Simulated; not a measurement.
Reactions of C$_{2}$H$_{5}$FOSi, SMILES `C=C[SiH](O)F`.

Calculated with an electronic-structure code (gas phase, PBE0-D4/def2-TZVP geometries, no zero-point term in ΔE). CCSD(T)/CBS is the MP2 limit (def2-TZVPP, def2-QZVPP) plus CCSD(T) − MP2 in def2-TZVPP, frozen cores. This one scheme is used for every species. DFT in def2-TZVPP. B3LYP here is the variant with VWN-RPA as its local correlation; programs differ in this. def2 core potentials past Kr. For Cd outer-core shells are correlated without core-valence functions, which leaves a few kJ/mol of doubt a bond. One conformer a species, not always the lowest.

| reaction | CCSD(T)/CBS(def2) (kJ/mol) |
| --- | --- |
| `C=C[SiH](O)F` + `N[SiH2]F` → `C=C[SiH](F)N[SiH2]F` + H₂O | 32 |
| `C=C[SiH](O)F` → `C[C@H]1O[Si@H]1F` | 140 |
| `C=C[SiH](O)F` + `N[SiH2]F` → `O[SiH](F)N[SiH2]F` + ethylene | -71 |
| `C=C[SiH](O)F` + `[OH][Cd][F]` → `C=C[SiH](F)F` + `[OH][Cd][OH]` | ? |
| `C=C[SiH](O)F` + `S[SiH2]Cl` → `C=C[SiH](F)S[SiH2]Cl` + H₂O | 34 |
| `C=C[SiH](O)F` + HCl → `C=C[SiH](O)Cl` + H–F | 43 |
| `C=C[SiH](O)F` → `FC1CO[SiH2]1` | ? |
| `C=C[SiH](O)F` + `C[SiH](O)O` → `C=C[Si@@H](O)O[Si@@H](C)O` + H–F | 20 |
| `C=C[SiH](O)F` + `C[O][Al]([NH2])[NH2]` → `C=C[Si](N)(O)F` + `C[O][AlH][NH2]` | ? |
| `C=C[SiH](O)F` + `CN[SiH2]Cl` → `CN([SiH2]Cl)[SiH](O)F` + ethylene | -67 |

(1) Fill in the missing values. (Estimate.)

Largest T1 diagnostic: 0.017, for `[OH][Cd][F]`.

Answers

(1) The calculation gave: `C=C[SiH](O)F` + `[OH][Cd][F]` → `C=C[SiH](F)F` + `[OH][Cd][OH]`: -13.3 kJ/mol; `C=C[SiH](O)F` → `FC1CO[SiH2]1`: +313.9 kJ/mol; `C=C[SiH](O)F` + `C[O][Al]([NH2])[NH2]` → `C=C[Si](N)(O)F` + `C[O][AlH][NH2]`: +7.6 kJ/mol.

Wall-clock times of runs on species here (2 to 12 atoms): CCSD(T)/def2-QZVPP single point (5 runs), 0.75 to 30 s each on 2 threads, plus one NVIDIA H100 GPU for 2 of the runs; PBE0-D4/def2-TZVP vibrational analysis (16 runs), 0.8 s to 3.8 min each on 2 to 4 threads. They ran on various AMD EPYC and Intel Xeon processors (where recorded). Some hosts and some GPUs were shared, so the times are rough. The program was a development build.
